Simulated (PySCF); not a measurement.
**Frontier orbitals and the lowest excitations**

Compound: C6H4F3NS.
Atom-mapped SMILES: `[F:1][C:2]([F:3])([F:4])[S:5][c:6]1[cH:7][cH:8][cH:9][n:10][cH:11]1` (hydrogens: H12 on C7; H13 on C8; H14 on C9; H15 on C11)

Geometry (PBE0-D3(BJ)/def2-SVP, Å), atoms numbered from 1 in this order:
```
atom  x, y, z in Å
F1     2.0940    1.3902   -1.1535
C2     2.5981    0.5647   -0.2404
F3     2.6316   -0.6478   -0.7823
F4     3.8404    0.9431    0.0300
S5     1.6605    0.5984    1.3157
C6     0.0998    0.0422    0.6773
C7    -0.8533    0.9497    0.2134
C8    -2.0673    0.4512   -0.2477
C9    -2.2717   -0.9288   -0.2206
N10   -1.3667   -1.7986    0.2206
C11   -0.2083   -1.3235    0.6607
H12   -0.6367    2.0202    0.2152
H13   -2.8456    1.1196   -0.6216
H14   -3.2194   -1.3508   -0.5744
H15    0.5302   -2.0476    1.0225
```

Computed with TDDFT PBE0/def2-SVPD, vertical, gas phase, core orbitals frozen in the response in PySCF.

Kohn–Sham orbitals with the atoms that hold most of them (Löwdin shares over 4%, at most four atoms; ? is withheld):

| orbital | ε (eV) | atoms |
| --- | --- | --- |
| LUMO+2 | -0.02 | S5 50%, C6 11%, C2 9% |
| LUMO+1 | -1.27 | C11 25%, C8 19%, N10 15%, C7 12% |
| LUMO | -1.62 | C7 20%, C9 19%, C6 17%, N10 14% |
| HOMO | -7.71 | ? |
| HOMO-1 | -8.18 | ? |
| HOMO-2 | -8.23 | S5 25%, N10 19%, C6 12%, C9 11% |
| HOMO-3 | -8.91 | C7 27%, N10 22%, C8 15%, C6 12% |

(1) Which atoms hold the HOMO, and with what shares?

(2) Give the leading atoms of the HOMO-1.

(3) How does S1 compare with the orbital gap of 6.09 eV?

(4) One configuration dominates each of S1 and S2. Which, and how do the shares of the two leading atoms of either orbital change from the occupied to the empty one?

Answers

(1) N10 (bonded to 2 C) 33%; S5 (bonded to 2 C) 33%; C11 (bonded to C, N and H) 7%; C6 (bonded to 2 C and S) 7%. By element: nitrogen 33%, sulfur 33%, carbon 14% or more.

(2) S5 (bonded to 2 C) 22%; C6 (bonded to 2 C and S) 14%; N10 (bonded to 2 C) 13%; C9 (bonded to C, N and H) 13%. By element: carbon 27% or more, sulfur 22%, nitrogen 13%.

(3) S1 is at 4.56 eV (f = 0.0019), 1.53 eV below the gap, made of HOMO→LUMO (92%). 

(4) 
- S1 (4.56 eV, f 0.0019), HOMO→LUMO (92%): N10 33% → 14%, S5 33% → at most 15%, C7 at most 7% → 20%, C9 at most 7% → 19%
- S2 (4.84 eV, f 0.0028), HOMO→LUMO+1 (86%): N10 33% → 15%, S5 33% → at most 12%, C11 7% → 25%, C8 at most 7% → 19%

One conformer stands for the species.

Cost: the TDDFT PBE0/def2-SVPD run behind this (15 atoms in its input) needed 94 s of wall time on one thread of Arm Neoverse V1, with a peak memory of 1.2 GiB. The host was shared, so the time is rough.
